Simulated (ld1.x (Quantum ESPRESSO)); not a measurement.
# Plane-wave convergence, TM potential for zirconium

```
Element                 : Zr (Z = 40)
Generator               : ld1.x (Quantum ESPRESSO) 7.5
Type                    : norm-conserving Troullier–Martins (Kleinman–Bylander form)
Functional              : PBE
Relativity              : scalar-relativistic
Frozen core             : [Ar] 3d10
Valence charge          : 12
Reference configuration : 4s2 4p6 4d2 5s2 5p0
Partial waves           : 4s (bound): rc 1.80 bohr; 4p (bound): rc 1.65 bohr; 4d (bound): rc 1.70 bohr
Local potential         : all-electron potential smoothed inside 1.65 bohr (lloc = -1)
Core correction         : Bessel-smoothed model core, default radius (core density twice the valence density)
```

Occupied shells without a wave of their own: 5s. They enter only through the test configuration that unscreens the potential, and ld1.x also counts them in the model core charge.

The pseudo-atom Hamiltonian at the reference potential is diagonalised in spherical Bessel functions j_l(qr) that vanish at 20 bohr, with q² up to the cutoff. All-electron valence levels (Ry): 4s -4.0060, 5s -0.3263, 4p -2.3859, 5p -0.1080, 4d -0.2645.

Task: How do the lowest levels (Ry) of each channel move with the cutoff, and are there ghosts?

Result:

```json
{"cutoff (Ry)": "8", "s #1": "-3.9134", "s #2": "-0.3386", "s #3": "-0.0011", "p #1": "-2.0753", "p #2": "-0.0843", "p #3": "0.0507", "d #1": "-0.0817", "f #1": "0.1010", "f #2": "0.2136", "Σ f·Δε (mRy)": "2427.2"}
{"cutoff (Ry)": "12", "s #1": "-3.9263", "s #2": "-0.3419", "s #3": "-0.0017", "p #1": "-2.3215", "p #2": "-0.1024", "p #3": "0.0456", "d #1": "-0.1632", "f #1": "0.1010", "f #2": "0.2136", "Σ f·Δε (mRy)": "754.6"}
{"cutoff (Ry)": "21", "s #1": "-3.9914", "s #2": "-0.3428", "s #3": "-0.0018", "p #1": "-2.3743", "p #2": "-0.1083", "p #3": "0.0441", "d #1": "-0.2462", "f #1": "0.1010", "f #2": "0.2136", "Σ f·Δε (mRy)": "139.9"}
{"cutoff (Ry)": "30", "s #1": "-4.0018", "s #2": "-0.3429", "s #3": "-0.0018", "p #1": "-2.3796", "p #2": "-0.1085", "p #3": "0.0441", "d #1": "-0.2614", "f #1": "0.1010", "f #2": "0.2136", "Σ f·Δε (mRy)": "56.3"}
{"cutoff (Ry)": "45", "s #1": "-4.0040", "s #2": "-0.3442", "s #3": "-0.0020", "p #1": "-2.3855", "p #2": "-0.1087", "p #3": "0.0440", "d #1": "-0.2645", "f #1": "0.1010", "f #2": "0.2136", "Σ f·Δε (mRy)": "8.1"}
{"cutoff (Ry)": "55", "s #1": "-4.0057", "s #2": "-0.3448", "s #3": "-0.0021", "p #1": "-2.3856", "p #2": "-0.1087", "p #3": "0.0440", "d #1": "-0.2645", "f #1": "0.1010", "f #2": "0.2136", "Σ f·Δε (mRy)": "2.9"}
{"cutoff (Ry)": "80", "s #1": "-4.0059", "s #2": "-0.3448", "s #3": "-0.0021", "p #1": "-2.3859", "p #2": "-0.1087", "p #3": "0.0440", "d #1": "-0.2645", "f #1": "0.1010", "f #2": "0.2136", "Σ f·Δε (mRy)": "0.5"}
{"cutoff (Ry)": "100", "s #1": "-4.0060", "s #2": "-0.3448", "s #3": "-0.0021", "p #1": "-2.3859", "p #2": "-0.1087", "p #3": "0.0440", "d #1": "-0.2645", "f #1": "0.1010", "f #2": "0.2136", "Σ f·Δε (mRy)": "0.1"}
{"cutoff (Ry)": "400", "s #1": "-4.0060", "s #2": "-0.3448", "s #3": "-0.0021", "p #1": "-2.3859", "p #2": "-0.1087", "p #3": "0.0440", "d #1": "-0.2645", "f #1": "0.1010", "f #2": "0.2136", "Σ f·Δε (mRy)": "0.0"}
```

Result: no extra level below or beside the all-electron valence levels (s, p, d, f tested); 10 mRy is reached at 45 Ry and 1 mRy at 80 Ry.

ld1.x takes every shell without a wave as core, so the model core holds the 5s electrons as well and exchange and correlation see them twice. This cancels in the reference configuration, but the file is broken for other ones, and its errors say nothing about a proper core correction. Its largest configuration-test error is -2151 meV.

Run time: the run behind this took 3.3 s of wall time on one thread (processor not recorded).
